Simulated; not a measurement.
All-electron atom: Ac25+ in [Kr] 4d10 4f14 5s2 5p1 6s1 (not the ground configuration). Calculated with a radial shooting solver on a logarithmic mesh with Libxc functionals: Dirac Kohn-Sham, PBEsol, spin-unpolarised, spherical densities, point nucleus; open shells are shared between the two j in proportion to 2j + 1.

X-ray form factor f0, the Fourier transform of the density (f0(0) = 64):

sin(theta)/lambda (1/angstrom)  f0 (electrons)
0.05                                    63.847
0.1                                     63.395
0.15                                    62.661
0.2                                     61.669
0.25                                    60.453
0.3                                     59.049
0.4                                     55.818
0.5                                     52.240
0.6                                     48.516
0.8                                     41.143
1                                       34.432
1.25                                    27.596
1.5                                     22.630
2                                       16.852

The run behind this took 0.2 s of wall time on one thread (processor not recorded).
